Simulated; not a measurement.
Reactions of `BC(F)CC`.

Calculated with an electronic-structure code (gas phase, PBE0-D4/def2-TZVP geometries, no zero-point term in ΔE). CCSD(T)/CBS is the MP2 limit (def2-TZVPP, def2-QZVPP) plus CCSD(T) − MP2 in def2-TZVPP, frozen cores. This one scheme is used for every species. For Br outer-core shells are correlated without core-valence functions, which leaves a few kJ/mol of doubt a bond. Scalar relativity is left out up to krypton. Each species was taken in one conformer, which may not be the lowest. Close contacts that the SMILES don't draw, and that count in the energies: Br···B 2.28 Å in `BC(C)Br`.

```
                                                    reaction  CCSD/CBS(def2) (kcal/mol)  CCSD(T)/CBS(def2) (kcal/mol)
                       `BC(F)CC` + `N=CO` → `BN=CO` + `CCCF`                      -26.9                         -27.3
               `BC(F)CC` + `CC(C)Br` → `BC(C)Br` + `CCC(C)F`                       -9.1                         -10.1
         `BC(F)CC` + `CN[SiH2]Cl` → `BN(C)[SiH2]Cl` + `CCCF`                      -35.2                         -35.8
             `BC(F)CC` + `CN[SiH3]` → `BN(C)[SiH3]` + `CCCF`                      -37.5                         -38.1
`BC(F)CC` + `[CH2]1[NH][AlH]1` → `B[N]1[CH2][AlH]1` + `CCCF`                      -35.5                         -35.7
```

Largest T1 diagnostic: 0.015, for `BN=CO`.

Wall times of runs on species here (6 to 14 atoms): PBE0-D4/def2-TZVPP single point (13 runs), 0.85 to 5.5 s each on 2 to 4 threads; CCSD(T)/def2-QZVPP single point, 9.2 min on 2 threads. They ran on various Arm Neoverse and Intel Xeon processors (where recorded). Some hosts were shared, and the program was a development build.
